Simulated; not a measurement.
Reactions of `[SiH3][AlH][S][SiH3]`.

Computed with an electronic-structure code on PBE0-D4/def2-TZVP structures; ΔE is electronic, products minus reactants. CCSD(T)/CBS is the MP2 limit (def2-TZVPP, def2-QZVPP) plus CCSD(T) − MP2 in def2-TZVPP, frozen cores. This one scheme is used for every species, atoms too. For atomizations the MP2-based limit and the directly extrapolated one differ by several kJ/mol either way, and by 10 to 25 for some Ge, Se and Sn compounds, so smaller differences from it don't rank the levels. Functionals use def2-TZVPP. B3LYP here is the variant with VWN-RPA as its local correlation; programs differ in this. No spin–orbit coupling; open shells (•) take unrestricted orbitals. Spin–orbit coupling would lower the free atoms: a little for Al, S, Si. def2 core potentials past Kr. Bonds to In, Te are less sure, by a few kJ/mol each and by 10 to 20 or more in all where they break to atoms, as the def2 sets lack core-valence functions. Each species was taken in one conformer, which may not be the lowest. Close contacts that the SMILES don't draw, and that count in the energies: H···Al 2.01 Å in `[AlH2][S][AlH][SiH3]`.

| reaction | B2PLYP (eV) | B3LYP-D4 (eV) |
| --- | --- | --- |
| `[SiH3][AlH][S][SiH3]` + `[AlH2][SH]` → `[AlH2][S][AlH][SiH3]` + `[SiH3]S` | 0.05 | 0.05 |
| `[SiH3][AlH][S][SiH3]` + `[AlH2][SiH2]Cl` → `[AlH2][SiH]([SiH3])Cl` + `[AlH2][S][SiH3]` | 0.00 | 0.00 |
| `[SiH3][AlH][S][SiH3]` + `OCO` → `OCO[SiH3]` + `[SiH3][AlH][SH]` | -0.22 | -0.17 |
| `[SiH3][AlH][S][SiH3]` + `CC[TeH]` → `CC[Te][SiH3]` + `[SiH3][AlH][SH]` | 0.00 | 0.03 |
| `[SiH3][AlH][S][SiH3]` + `CN[SiH2]F` → `CN([SiH3])[SiH2]F` + `[SiH3][AlH][SH]` | 0.10 | 0.11 |
| `[SiH3][AlH][S][SiH3]` → `[SiH3][AlH][SH]` + `[SiH2]` | 2.99 | 3.02 |
| `[SiH3][AlH][S][SiH3]` → Al• + 7 H• + S• + 2 Si• | 31.90 | 32.40 |
| `[SiH3][AlH][S][SiH3]` + `[OH][In]([OH])[OH]` → `[OH][In]([OH])[O][SiH3]` + `[AlH2][S][SiH3]` | -0.99 | -0.90 |
| `[SiH3][AlH][S][SiH3]` + `C[SiH3]` → `[SiH3][CH2][AlH][S][SiH3]` + SiH₄ | -0.07 | -0.07 |
| `[SiH3][AlH][S][SiH3]` + `[OH][AlH][CH2]F` → `F[CH2][AlH][O][SiH3]` + `[SiH3][AlH][SH]` | -0.54 | -0.50 |

**Question.** Give the CCSD(T)/CBS values in the same order. (An estimate is asked.)

**Answer.** The program gave: -0.01, 0.01, -0.12, 0.02, 0.12, 3.09, 32.64, -0.94, -0.08, -0.46 eV.

Largest T1 diagnostic: 0.018, for Al•.

Wall-clock times of runs on species here (3 to 14 atoms): PBE0-D4/def2-TZVPP single point (22 runs), 0.25 to 8.5 s each on 2 to 4 threads; CCSD(T)/def2-QZVPP single point (5 runs), 2.1 to 59 s each on 2 threads, plus one NVIDIA H100 GPU for 2 of the runs; PBE0-D4/def2-TZVP relaxation (22 runs), 1.3 s to 3.1 min each on 2 to 4 threads; PBE0-D4/def2-TZVP vibrational analysis (19 runs), 0.9 s to 5.4 min each on 2 to 4 threads. They ran on various AMD EPYC, Arm Neoverse and Intel Xeon processors (where recorded). Some hosts and some GPUs were shared, so the times are rough. The program was a development build.
